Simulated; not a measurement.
Results at the PBE0-D4/def2-TZVP geometry: LUMO energy (ωB97M-V/def2-TZVPP) 2.31 eV; size of the dipole moment (ωB97M-V/def2-TZVPP) 0.43 D; HOMO energy (PBE/def2-TZVPP) -4.82 eV.

Each molecule was computed in one conformer, which needn't be the lowest.

Which molecule gave them?
A. `[SH][Ge]([Cl])([Cl])[Cl]`
B. `CC[N](C)[Ge]([CH3])([O]C)[O]C`
C. `[OH][GeH2][GeH3]`
D. `[CH3][GeH2][Se]C`

B. The others give `[OH][GeH2][GeH3]`: 1.48, 1.40, -6.45; `[SH][Ge]([Cl])([Cl])[Cl]`: 0.07, 1.43, -7.07; `[CH3][GeH2][Se]C`: 1.88, 1.83, -5.20.

Wall times of runs on species here: PBE0-D4/def2-TZVP vibrational analysis (3 runs), 1.8 to 7.1 min each. They ran on 2 to 4 threads of Arm Neoverse V1 (where recorded). Some shared hosts; development build.
